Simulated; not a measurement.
Total energies of Ru2(CO)6Se2 (Ru2C6Se2O6) from the program at PBE0-D4/def2-TZVP, gas phase (1 Eh = 27.2114 eV = 2625.5 kJ/mol). The reference geometry is relaxed at r2SCAN-D4/def2-SVP.

```tsv
atom	x (Å)	y (Å)	z (Å)
Ru1	1.0973	0.1344	0.8923
C2	2.4147	0.3898	2.2538
O3	3.2392	0.5310	3.0425
C4	1.9797	1.0280	-0.5023
O5	2.5040	1.5915	-1.3587
C6	1.6428	-1.5645	0.3107
O7	1.9574	-2.6157	-0.0388
Ru8	-1.3932	0.1014	-0.2592
C9	-1.2610	-1.6017	-1.0365
O10	-1.1718	-2.6549	-1.4935
C11	-3.2896	0.3085	-0.3816
O12	-4.4280	0.4187	-0.4986
C13	-0.9262	0.9930	-1.8433
O14	-0.6288	1.5562	-2.8026
Se15	-0.7230	1.8040	1.5116
Se16	-1.0135	-0.4197	2.2042
```

```csv
state,geometry,energy (Eh)
charge 0 singlet,reference,-5672.24056
charge 1 doublet,reference,-5671.93350
charge -1 doublet,reference,-5672.29573
free Ru atom (quintet),–,-94.79423
free C atom (triplet),–,-37.80537
free O atom (triplet),–,-75.01860
free Se atom (triplet),–,-2401.20505
```

In the def2 sets Ru takes a core potential; there is no spin–orbit coupling. Single mean-field runs in def2-TZVP are fitted with def2-universal-jkfit.

(1) Work out the vertical ionisation energy to the doublet.

(2) Work out the vertical electron affinity, to the doublet.

(3) Give the fundamental gap IE − EA, the Mulliken electronegativity (IE + EA)/2 and the hardness (IE − EA)/2.

(4) What is the binding energy per atom against free atoms?

(1) E(charge 1 doublet) − E(charge 0 singlet) = -5671.93350 − (-5672.24056) = 0.30706 Eh = 8.36 eV. For comparison, −ε of the highest occupied level is 7.03 eV at this level, 1.33 eV less.

(2) E(charge 0 singlet) − E(charge -1 doublet) = -5672.24056 − (-5672.29573) = 0.05517 Eh = 1.50 eV. The basis lacks diffuse functions, which makes affinities too small.

(3) From the values in Eh: IE − EA = 0.30706 − 0.05517 = 0.25189 Eh = 6.85 eV; (IE + EA)/2 = 4.93 eV; (IE − EA)/2 = 3.43 eV. The HOMO–LUMO gap of the same run is 4.17 eV, 2.68 eV smaller than the fundamental gap.

(4) Atoms: 2 × (-94.79423) + 6 × (-37.80537) + 6 × (-75.01860) + 2 × (-2401.20505) = -5668.94238 Eh. Binding: -5668.94238 − (-5672.24056) = 3.29818 Eh = 89.75 eV, or 5.61 eV for each of 16 atoms (no zero-point energy, no counterpoise term).

The restricted singlet is unstable towards broken spin symmetry in Hartree–Fock (as tested in another run); at PBE0-D4/def2-TZVP this wasn't settled.

Run times: 3 timed runs behind this (PBE0-D4/def2-TZVP single point; inputs of 16 atoms) took 12 to 20 s of wall time each, on one NVIDIA H100 GPU, with 2 threads of AMD EPYC 7R13. Launch command: `dft run in.yaml --threads 2 --pin off --events-out ev --progress --plain --max-ram 32768MiB --backend cuda --devices 0, --max-vram 18GiB`. The hosts and some GPUs were shared, so the times are rough. The program was a development build.
